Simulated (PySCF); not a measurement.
These 2 structures share the formula C4H13GeN. Computed with PBE0-D3(BJ)/def2-SVP geometry optimisation, gas phase (PySCF). Energies are electronic, without zero-point or thermal terms, for one conformer each. No frequencies were run at this level. Point groups hold within 0.08 Å.

Question: Order them by energy at this level, lowest first, and give relative energies in kJ/mol.
A. GeMe3(NHMe) (`C[NH][Ge]([CH3])([CH3])[CH3]`)
B. GeH2Me(NMeEt) (`CC[N](C)[GeH2][CH3]`)

Answer: A (0.0), B (69.6).

```
                      SMILES       E (Eh)  E rel (kJ/mol)  dipole (D)  point group     A, B, C (MHz)
C[NH][Ge]([CH3])([CH3])[CH3]  -2291.10191             0.0        0.66            –  2831, 1801, 1783
 [H][Ge]([H])([CH3])[N](C)CC  -2291.07541            69.6        0.51           C1  4159, 1420, 1181
```

Question: How do the relative energies change in single points at B3LYP/pcSseg-1 (pcSseg-2 on Ge) (no added dispersion term) on the same geometries?

Answer: 
```tsv
SMILES	PBE0-D3(BJ)/def2-SVP (kJ/mol)	B3LYP/pcSseg-1 (pcSseg-2 on Ge) (kJ/mol)	shift
C[NH][Ge]([CH3])([CH3])[CH3]	0.0	0.0	0.0
[H][Ge]([H])([CH3])[N](C)CC	69.6	82.2	+12.6
```

Each column counts from its own lowest isomer. The order is unchanged; the largest shift is 12.6 kJ/mol.

Wall times with 19 atoms in the input: B3LYP/pcSseg-1 Ge:pcSseg-2 NMR shielding (2 runs), 32 to 72 s each; PBE0-D3(BJ)/def2-SVP geometry optimisation (2 runs), 98 s to 3.4 min each. They ran on one thread of AMD EPYC or Arm Neoverse V1. The times give a sense of scale, and aren't a controlled comparison. The hosts were shared, so the times are rough.
